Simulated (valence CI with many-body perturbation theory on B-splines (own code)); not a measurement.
**Ds LXX: what the settings do**

Calculated by relativistic CI+MBPT: five valence electrons over a frozen Dirac-Fock core [Kr], a basis of 6 s, 6 p, 5 d, 5 f, 1 g functions for each j, with the one-electron correlation potential Σ1, the two-electron term Σ2, the three-electron term Σ3, Breit, model QED; selected CI, second order for the rest, scaled by the run's own slope (own B-spline code, finite nucleus).

No measured spectrum was set against this ion. As an estimate, large intervals hold to a few tenths of a per cent, small ones and those within an open d or f shell to about a per cent. The list stops below the first excitations out of the core. Only levels of the ground parity were solved; by the run's estimate the other parity begins above the list, which can be wrong where configurations are misplaced.

The reference run has the lowest level (4d3/2^4 4d5/2) J=5/2 and an ionisation energy of 5058.17 eV. Its largest variational space holds 9999 state functions.

Levels are named by their leading jj configuration (3d3/2^4 stands for four electrons in 3d with j = 3/2), which in mixed levels can hold well under half, so a name can repeat and another be missing. Letters in brackets count levels of one name in rising energy.

Changed runs:
A. screening of Σ1 on → off
B. Breit term on → off; QED terms on → off
C. factor on the speed of light 1 → 10; QED terms on → off
D. highest l in the core sums 6 → 1 (bad on purpose)

Excitation energies of the reference run in cm⁻¹, and shifts in cm⁻¹:

| Level | Reference | A | B | D |
| --- | --- | --- | --- | --- |
| (4d3/2^3 4d5/2^2) J=5/2 [a] | 1080280 | +535 | +14002 | -714 |
| (4d3/2^3 4d5/2^2) J=7/2 [a] | 1140690 | +533 | +16322 | +2169 |
| (4d3/2^3 4d5/2^2) J=3/2 [a] | 1151940 | +533 | +13382 | -2284 |
| (4d3/2^3 4d5/2^2) J=11/2 | 1152010 | +534 | +21302 | +6293 |
| (4d3/2^3 4d5/2^2) J=9/2 | 1182020 | +535 | +18440 | +4942 |
| (4d3/2^3 4d5/2^2) J=5/2 [b] | 1204870 | +534 | +16144 | +1444 |
| (4d3/2^3 4d5/2^2) J=7/2 [b] | 1225490 | +534 | +16612 | +3455 |
| (4d3/2^3 4d5/2^2) J=1/2 | 1234520 | +537 | +14008 | +31 |
| (4d3/2^3 4d5/2^2) J=3/2 [b] | 1334020 | +534 | +12832 | -5593 |
| Ionisation energy (eV) | 5058.17 | +0.13 | +3.48 | -1.89 |

Run C ends with another lowest level, (4d3/2^2 4d5/2^3) J=5/2, and an ionisation energy of 5077.04 eV.

Run times: 5 timed runs behind this took 45 to 85 s of wall time each (median 76 s), on one thread of Arm Neoverse N1. The hosts were shared, so the times are rough.
